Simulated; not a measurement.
Values are calculated unless marked as measured or tabulated.
All-electron atom: Th+ in [Rn] 6d1 7s2.

Code: a radial shooting solver on a logarithmic mesh with Libxc functionals. Model: Dirac Kohn-Sham, LDA (Slater exchange, Perdew-Wang correlation), spin-unpolarised, spherical densities, point nucleus; open shells are shared between the two j in proportion to 2j + 1.

Energy parts (hartree):
part                       energy
total                 -26522.8088
kinetic                32162.0767
electron-nucleus      -68143.2451
Hartree                 9904.0684
exchange-correlation    -445.7088

Orbitals (lengths in bohr, moments of r in powers of bohr; r(90%) holds 90 % of the orbital's charge):
[
 {"orbital": "1s1/2", "occ.": "2", "eigenvalue (hartree)": "-4032.964", "r(90%)": "0.0260", "<1/r>": "118.2", "small-component weight": "1.21e-01"},
 {"orbital": "2s1/2", "occ.": "2", "eigenvalue (hartree)": "-747.2869", "r(90%)": "0.0923", "<1/r>": "29.73", "small-component weight": "2.84e-02"},
 {"orbital": "2p1/2", "occ.": "2", "eigenvalue (hartree)": "-720.1246", "r(90%)": "0.0801", "<1/r>": "29.63", "small-component weight": "2.85e-02"},
 {"orbital": "2p3/2", "occ.": "4", "eigenvalue (hartree)": "-594.0260", "r(90%)": "0.0933", "<1/r>": "22.21", "small-component weight": "2.43e-02"},
 {"orbital": "3s1/2", "occ.": "2", "eigenvalue (hartree)": "-187.4396", "r(90%)": "0.225", "<1/r>": "10.83", "small-component weight": "9.71e-03"},
 {"orbital": "3p1/2", "occ.": "2", "eigenvalue (hartree)": "-175.1067", "r(90%)": "0.216", "<1/r>": "10.73", "small-component weight": "9.67e-03"},
 {"orbital": "3p3/2", "occ.": "4", "eigenvalue (hartree)": "-146.2287", "r(90%)": "0.241", "<1/r>": "8.771", "small-component weight": "8.43e-03"},
 {"orbital": "3d3/2", "occ.": "4", "eigenvalue (hartree)": "-126.5266", "r(90%)": "0.216", "<1/r>": "8.677", "small-component weight": "8.33e-03"},
 {"orbital": "3d5/2", "occ.": "6", "eigenvalue (hartree)": "-120.5996", "r(90%)": "0.223", "<1/r>": "8.273", "small-component weight": "8.01e-03"},
 {"orbital": "4s1/2", "occ.": "2", "eigenvalue (hartree)": "-47.28937", "r(90%)": "0.475", "<1/r>": "4.638", "small-component weight": "3.49e-03"},
 {"orbital": "4p1/2", "occ.": "2", "eigenvalue (hartree)": "-41.77937", "r(90%)": "0.479", "<1/r>": "4.526", "small-component weight": "3.39e-03"},
 {"orbital": "4p3/2", "occ.": "4", "eigenvalue (hartree)": "-34.32677", "r(90%)": "0.530", "<1/r>": "3.848", "small-component weight": "2.91e-03"},
 {"orbital": "4d3/2", "occ.": "4", "eigenvalue (hartree)": "-25.49980", "r(90%)": "0.541", "<1/r>": "3.667", "small-component weight": "2.71e-03"},
 {"orbital": "4d5/2", "occ.": "6", "eigenvalue (hartree)": "-24.12190", "r(90%)": "0.556", "<1/r>": "3.525", "small-component weight": "2.59e-03"},
 {"orbital": "4f5/2", "occ.": "6", "eigenvalue (hartree)": "-12.53155", "r(90%)": "0.572", "<1/r>": "3.248", "small-component weight": "2.25e-03"},
 {"orbital": "4f7/2", "occ.": "8", "eigenvalue (hartree)": "-12.18021", "r(90%)": "0.580", "<1/r>": "3.195", "small-component weight": "2.20e-03"},
 {"orbital": "5s1/2", "occ.": "2", "eigenvalue (hartree)": "-10.64094", "r(90%)": "0.986", "<1/r>": "2.042", "small-component weight": "1.10e-03"},
 {"orbital": "5p1/2", "occ.": "2", "eigenvalue (hartree)": "-8.53975", "r(90%)": "1.04", "<1/r>": "1.929", "small-component weight": "1.00e-03"},
 {"orbital": "5p3/2", "occ.": "4", "eigenvalue (hartree)": "-6.82068", "r(90%)": "1.15", "<1/r>": "1.679", "small-component weight": "8.44e-04"},
 {"orbital": "5d3/2", "occ.": "4", "eigenvalue (hartree)": "-3.75210", "r(90%)": "1.33", "<1/r>": "1.454", "small-component weight": "6.58e-04"},
 {"orbital": "5d5/2", "occ.": "6", "eigenvalue (hartree)": "-3.49965", "r(90%)": "1.37", "<1/r>": "1.402", "small-component weight": "6.23e-04"},
 {"orbital": "6s1/2", "occ.": "2", "eigenvalue (hartree)": "-1.96019", "r(90%)": "2.17", "<1/r>": "0.8687", "small-component weight": "2.71e-04"},
 {"orbital": "6p1/2", "occ.": "2", "eigenvalue (hartree)": "-1.35006", "r(90%)": "2.45", "<1/r>": "0.7711", "small-component weight": "2.18e-04"},
 {"orbital": "6p3/2", "occ.": "4", "eigenvalue (hartree)": "-1.05385", "r(90%)": "2.77", "<1/r>": "0.6707", "small-component weight": "1.73e-04"},
 {"orbital": "7s1/2", "occ.": "2", "eigenvalue (hartree)": "-0.37774", "r(90%)": "5.28", "<1/r>": "0.3415", "small-component weight": "4.84e-05"},
 {"orbital": "6d3/2", "occ.": "0.4", "eigenvalue (hartree)": "-0.36913", "r(90%)": "4.19", "<1/r>": "0.4577", "small-component weight": "8.13e-05"},
 {"orbital": "6d5/2", "occ.": "0.6", "eigenvalue (hartree)": "-0.34575", "r(90%)": "4.36", "<1/r>": "0.4384", "small-component weight": "7.48e-05"}
]

The highest occupied level is 6d5/2 at -9.408 eV. The density falls to 0.001 e/bohr^3 at r = 5.09 bohr.

The run behind this took 0.19 s on one thread (processor not recorded).
